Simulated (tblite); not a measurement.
Run record: nudged-elastic-band run, `C=C(C)C(=C)CC`.

Computed with GFN2-xTB (tblite), gas phase: nudged elastic band of 9 images (0 to 8), spring 0.2 eV/Å², climbing image at the end, force threshold 0.05 eV/Å. The top image wasn't refined or checked by frequencies; at this threshold it can lie a kcal/mol or more above the true saddle point of the method. The input is one job of a driver script: a line of settings, then coordinates in Å. «atoms» counts from 0 and names the dihedral (C2–C4–C6–C7 when counted from 1); «turn» is the rotation in degrees that makes the guess of the end point.

Command:
```bash
OMP_NUM_THREADS=1 python probes_run.py task.json out
```

Input:
```
{"job": {"kind": "neb", "xc": "GFN2-xTB", "basis": "xTB", "atoms": [1, 3, 5, 6], "turn": 120}, "charge": 0, "multiplicity": 1}
C     -1.234574    -1.101251    -0.963344
C     -1.048304    -0.210839     0.009921
C     -2.082056    -0.071854     1.092412
C      0.129718     0.664501     0.084539
C      0.246502     1.620365     1.005915
C      1.259336     0.446254    -0.890180
C      2.099037    -0.770065    -0.497029
H     -2.113580    -1.724126    -0.981755
H     -0.546996    -1.249918    -1.775984
H     -1.634166    -0.223707     2.072865
H     -2.525922     0.922185     1.069565
H     -2.874336    -0.803309     0.956463
H      1.120833     2.248984     1.044368
H     -0.502667     1.824836     1.748968
H      0.871390     0.316555    -1.901510
H      1.899521     1.330632    -0.893712
H      2.511807    -0.632046     0.500087
H      1.493313    -1.672742    -0.492709
H      2.921340    -0.905207    -1.196342
```

**Question.** What does the run print?

**Answer.** 
```
image   E - E0 / eV
  0      -0.0000
  1       0.0520
  2       0.1881
  3       0.3001
  4       0.3514
  5       0.3319
  6       0.2494
  7       0.0987
  8       0.0008
```

**Question.** Read off the barriers.

**Answer.** The highest image is 4: 0.351 eV (8.10 kcal/mol) above the start and 0.351 eV (8.09 kcal/mol) above the end. The band met its force threshold.

**Question.** Which dihedral does each image have?

**Answer.** 0: -76°, 1: -59°, 2: -41°, 3: -21°, 4: 1°, 5: 26°, 6: 46°, 7: 64°, 8: 78°.

**Question.** Give the geometry of the highest image and of the end point.

**Answer.** 
Image 4:
```
atom  x, y, z in Å
C1     -1.002   -1.482   -0.415
C2     -0.940   -0.320    0.233
C3     -2.116    0.050    1.103
C4      0.151    0.666    0.175
C5     -0.015    1.871    0.729
C6      1.524    0.454   -0.450
C7      1.907   -0.853   -1.132
H8     -1.861   -2.121   -0.286
H9     -0.261   -1.857   -1.088
H10    -1.796    0.281    2.116
H11    -2.630    0.919    0.695
H12    -2.829   -0.770    1.145
H13     0.778    2.601    0.704
H14    -0.916    2.192    1.215
H15     1.666    1.260   -1.177
H16     2.252    0.629    0.349
H17     1.794   -1.702   -0.464
H18     1.328   -1.015   -2.037
H19     2.956   -0.794   -1.422
```

Image 8:
```
atom  x, y, z in Å
C1     -0.632   -1.745    0.457
C2     -0.836   -0.429    0.516
C3     -2.212    0.092    0.823
C4      0.229    0.559    0.300
C5      0.018    1.869    0.427
C6      1.596    0.074   -0.114
C7      1.628   -0.287   -1.599
H8     -1.441   -2.438    0.621
H9      0.323   -2.192    0.251
H10    -2.205    0.679    1.740
H11    -2.570    0.727    0.014
H12    -2.910   -0.731    0.950
H13     0.812    2.579    0.265
H14    -0.933    2.293    0.695
H15     2.325    0.867    0.070
H16     1.892   -0.789    0.484
H17     0.905   -1.067   -1.824
H18     1.383    0.586   -2.201
H19     2.618   -0.636   -1.883
```

The run took 3.2 s of wall time on one thread, Arm Neoverse V2 (aarch64), shared host, and the process peaked at 0.18 GiB of memory.
